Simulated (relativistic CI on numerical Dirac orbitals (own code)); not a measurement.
Electric-dipole lines of Ra LI

Computed by Dirac-Coulomb-Breit CI, separate exchange-only KLI orbitals for each configuration, model QED, unscaled Slater integrals (own radial code, finite nucleus).

Configuration list (outside the closed core [Ar] 3d10): 4s²4p⁶4d², 4s²4p⁶4d4f, 4s²4p⁵4d³, 4s²4p⁵4d²4f, 4s4p⁶4d³, 4s4p⁶4d²4f, 4s²4p⁶4d5s, 4s²4p⁶4f5s, 4s²4p⁶4d5p, 4s²4p⁶4d5d, 4p⁶4d³4f, 4s²4p⁵4d²5s, 4s²4p⁶4d5f, 4s4p⁶4d4f5s, 4s²4p⁶4d5g, 4s²4p⁶5s5p, 4s²4p⁵4d²5d, 4s4p⁶4d²5s, 4s²4p⁶4d6s, 4s²4p⁶4d6d, 4s²4p⁶4f², 4s²4p⁵4f³, 4s4p⁶4f³, 4p⁶4d⁴, 4p⁵4d⁵, 4p⁵4d⁴4f, 4s²4p⁶4f5p, 4s²4p⁵4f²5p, 4s4p⁶4f²5p, 4s²4p⁶5s², 4s²4p⁵4f5s², 4s4p⁶4f5s², 4s²4p⁶5p², 4s²4p⁵4f5p², 4s4p⁶4f5p², 4p⁶4d³5s, 4p⁵4d⁴5s, 4p⁵4d³4f5s, 4s4p⁶4d5s², 4s4p⁵4d4f5s², 4p⁶4d4f5s². Double excitations out of closed p, d and f shells are left out; levels of such configurations are missing from the list, as are those of other unlisted configurations, and high levels can miss mixing partners. These lack a partner that the ground configuration has and come out too high: 4s²4p⁵4d²5s, 4s²4p⁵4d²5d, 4s4p⁶4d²5s.

```
λ vac (Å)              Lower                 Upper   A (s⁻¹)        gf  Branching (%)
   25.607  4s²4p⁶4d² ³F2 [1]  4s²4p⁵4d³ ³D°1 [103]  7.83e+12  2.31e+00           67.8
   26.053  4s²4p⁶4d² ¹G4 [6]  4s²4p⁵4d³ ¹F°3 [142]  5.47e+12  3.90e+00           64.0
   26.080  4s²4p⁶4d² ¹G4 [6]  4s²4p⁵4d³ ¹G°4 [141]  8.02e+12  7.36e+00           80.0
   26.262  4s²4p⁶4d² ¹D2 [8]  4s²4p⁵4d³ ³D°3 [237]  4.44e+12  3.22e+00           71.8
   26.264  4s²4p⁶4d² ¹D2 [8]  4s²4p⁵4d³ ³P°2 [235]  6.03e+12  3.12e+00           99.9
   26.293  4s²4p⁶4d² ³F3 [3]  4s²4p⁵4d³ ³D°2 [122]  4.33e+12  2.24e+00           78.5
   26.293  4s²4p⁶4d² ³F4 [7]  4s²4p⁵4d³ ³D°3 [217]  4.76e+12  3.45e+00           70.5
   26.350  4s²4p⁶4d² ³F4 [7]  4s²4p⁵4d³ ³G°5 [213]  6.25e+12  7.15e+00           99.5
   26.398  4s²4p⁶4d² ³F4 [7]  4s²4p⁵4d³ ³F°4 [209]  6.57e+12  6.18e+00           99.9
   26.933  4s²4p⁶4d² ³F2 [1]  4s²4p⁵4d³ ³F°2 [102]  5.36e+12  2.91e+00           99.8
   37.275  4s²4p⁶4d² ³F2 [1]   4s²4p⁵4d³ ³G°3 [68]  1.82e+12  2.65e+00           97.9
   37.440  4s²4p⁶4d² ³F2 [1]  4s²4p⁶4d4f ³G°3 [66]  1.85e+12  2.73e+00           88.7
   38.068  4s²4p⁶4d² ³F3 [3]  4s²4p⁶4d4f ¹F°3 [88]  1.47e+12  2.24e+00           48.0
   38.129  4s²4p⁶4d² ³F3 [3]  4s²4p⁶4d4f ³G°4 [87]  2.01e+12  3.94e+00           61.5
   38.678  4s²4p⁶4d² ³P2 [4]  4s²4p⁶4d4f ¹F°3 [88]  1.53e+12  2.40e+00           49.8
   38.753  4s²4p⁶4d² ¹G4 [6]  4s²4p⁶4d4f ¹H°5 [90]  2.45e+12  6.08e+00           97.1
   39.564  4s²4p⁶4d² ³F2 [1]  4s²4p⁶4d4f ³F°2 [50]  1.87e+12  2.20e+00           99.7
   41.900  4s²4p⁶4d² ¹G4 [6]   4s²4p⁵4d³ ¹F°3 [77]  1.57e+12  2.89e+00           81.4
   42.018  4s²4p⁶4d² ³F4 [7]   4s²4p⁵4d³ ³F°4 [97]  2.19e+12  5.21e+00           99.6
   42.733  4s²4p⁶4d² ³F4 [7]  4s²4p⁶4d4f ¹H°5 [95]  1.39e+12  4.20e+00           91.6
```

Terms are leading LS components. Brackets give the number of a level in order of energy, since labels repeat. The list gives strong lines, with weight on those to low levels, without lines whose two gauges differ by over a factor of 2.5, among the lowest 400 of 8130 levels, so that lines to higher ones, which can be the strongest, are missing. Levels whose partners in the same complex of configurations lie outside the list can be far off, and so can their lines. Rates are taken at the computed energies, electric ones in the length gauge.

At this charge energies of transitions that change n are usually good to better than 1 %, and those within a shell (Δn = 0) to a few per cent.

(1) From the table, what is the radiative lifetime of 4s²4p⁶4d4f ¹F°3?

Results:

(1) The listed rates from this level add up to about 3.01e+12 s⁻¹, 98 % of its decay; with all channels τ = 3.25e-13 s.

LS names give the leading component of a level, which can be under half, so a name can repeat, a term be missing and a line seem to break the LS rules.

The calculation behind this took 19 s of wall time on one thread of Intel Xeon Platinum 8259CL (Skylake/Cascade Lake). The host was shared with other jobs, which can slow a run.
